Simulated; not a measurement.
The gradient vanishes at this geometry of Ga2O3.

```xyz
5

O      0.0000     0.0000    -3.4046
Ga     0.0000     0.0000    -1.7436
O      0.0000     0.0000     0.0000
Ga     0.0000     0.0000     1.7436
O      0.0000     0.0000     3.4046
```
Charge 0, spin multiplicity 1.

**Question.** A frequency calculation with PBE-D3(BJ)/def2-TZVP, restricted follows. What does it show?

**Answer.** Saddle of order 2, 82i, 82i cm⁻¹. Harmonic wavenumbers (cm⁻¹): 82i, 82i, 145, 145, 149, 149, 292, 859, 912, 1020. The lowest imaginary mode moves mainly O3. Stepping along it and relaxing lowers the energy by 7.62 kJ/mol: the network is kept, and the end is a bent chain O–Ga–O–Ga–O (that point against this one: sorted bond angles differing by up to 47°), and the point group is then C2v (minimum). The finite-difference Hessian keeps the D3 coordination weights fixed. The multiplicity was held at 1; other spin states were not compared, and one may lie lower.
